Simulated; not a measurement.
Species: Th. Configuration: [Rn] 6d4 (not the ground configuration). Calculated with a radial shooting solver on a logarithmic mesh with Libxc functionals: Dirac Kohn-Sham, BLYP, spin-unpolarised, spherical densities, finite nucleus; open shells fill j = l - 1/2 first; Fermi nuclear charge, rms radius 5.7848 fm.

Normalised radial functions P(r) = r R(r) (large component), r in bohr:

r           6p1/2    6p3/2    6d5/2
0.001246   0.0113   0.0016   0.0000
0.002013   0.0181   0.0039   0.0000
0.003227   0.0295   0.0089   0.0001
0.005215   0.0493   0.0201   0.0003
0.008428   0.0814   0.0428   0.0013
0.01362    0.1261   0.0824   0.0044
0.02201    0.1648   0.1329   0.0140
0.03557    0.1382   0.1499   0.0385
0.05749   -0.0264   0.0447   0.0822
0.09216   -0.2224  -0.1643   0.1102
0.1489    -0.0664  -0.1412   0.0293
0.2407     0.3191   0.2434  -0.1368
0.389     -0.0574   0.0885  -0.0682
0.6286    -0.4706  -0.4461   0.2181
1.016      0.3841   0.1316   0.1095
1.642      0.8964   0.8360  -0.3597
2.632      0.4120   0.5308  -0.5604
4.254      0.0561   0.1078  -0.4166
6.874      0.0016   0.0057  -0.1877
11.11      0.0000   0.0000  -0.0451

6p1/2: eigenvalue -26.794 eV, 4 radial nodes at r = 0.0543, 0.160, 0.375, 0.858 bohr, <r> = 1.73 bohr, 90 % of the charge inside 2.49 bohr. 6p3/2: eigenvalue -19.099 eV, 4 radial nodes at r = 0.0640, 0.180, 0.416, 0.954 bohr, <r> = 1.97 bohr, 90 % of the charge inside 2.85 bohr. 6d5/2 (empty): eigenvalue -1.544 eV, 3 radial nodes at r = 0.162, 0.436, 1.15 bohr, <r> = 3.65 bohr, 90 % of the charge inside 5.91 bohr.

The run behind this took 0.19 s (wall time) on one thread (processor not recorded).
